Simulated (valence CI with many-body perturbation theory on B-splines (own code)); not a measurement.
Missing levels of Fl CX

Level of theory: relativistic CI+MBPT: three valence electrons over a frozen Dirac-Fock core [He], radial functions for each j: 11 s, 11 p, 9 d, 7 f, 5 g, 2 h, 1 i, with the one-electron correlation potential Σ1 (screened to all orders), the two-electron term Σ2, the three-electron term Σ3, Breit, model QED; selected single and double excitations, second order for the rest (own B-spline code, finite nucleus).

The last digits are not significant, and no measured levels were compared; by estimate large intervals hold to a few tenths of a per cent, small ones and those within an open d or f shell to about a per cent. The start configuration was taken from a lighter ion of the sequence.

| Level | E (× 10³ cm⁻¹) |
| --- | --- |
| (2s^2 2p1/2) J=1/2 | 0.00 |
| (2s 2p1/2^2) J=1/2 | 3907.7 |
| (2s^2 2p3/2) J=3/2 | ? |
| (2s 2p1/2 2p3/2) J=3/2 [a] | ? |
| (2s 2p1/2 2p3/2) J=5/2 | 104720 |
| (2s 2p1/2 2p3/2) J=3/2 [b] | ? |
| (2s 2p1/2 2p3/2) J=1/2 | 106070 |
| (2p1/2^2 2p3/2) J=3/2 | 109930 |
| (2s 2p3/2^2) J=5/2 | 206990 |
| (2s 2p3/2^2) J=1/2 | 208710 |
| (2s 2p3/2^2) J=3/2 | 208740 |
| (2p1/2 2p3/2^2) J=3/2 | 211220 |
| (2p1/2 2p3/2^2) J=5/2 | 211290 |
| (2p1/2 2p3/2^2) J=1/2 | 212290 |
| (2s^2 3s) J=1/2 | 264380 |
| (2s^2 3p1/2) J=1/2 | ? |
| (2s 2p1/2 3s) J=1/2 [a] | 266510 |
| (2s 2p1/2 3s) J=3/2 | 266730 |
| (2s 2p1/2 3p1/2) J=1/2 [a] | ? |
| (2s 2p1/2 3s) J=1/2 [b] | ? |

Levels are named by their leading jj configuration (3d3/2^4 stands for four electrons in 3d with j = 3/2), which in mixed levels can hold well under half, so a name can repeat and another be missing. Letters in brackets count levels of one name in rising energy.

**Question.** The levels stand in rising order. What does the calculation give for the missing energies?

**Answer.** (2s^2 2p3/2) J=3/2 102180; (2s 2p1/2 2p3/2) J=3/2 [a] 104470; (2s 2p1/2 2p3/2) J=3/2 [b] 106010; (2s^2 3p1/2) J=1/2 265500; (2s 2p1/2 3p1/2) J=1/2 [a] 267360; (2s 2p1/2 3s) J=1/2 [b] 267460.

Time and hardware: the calculation behind this needed 1.8 min of wall time on one thread of Arm Neoverse V1. The host was shared, so the time is rough.
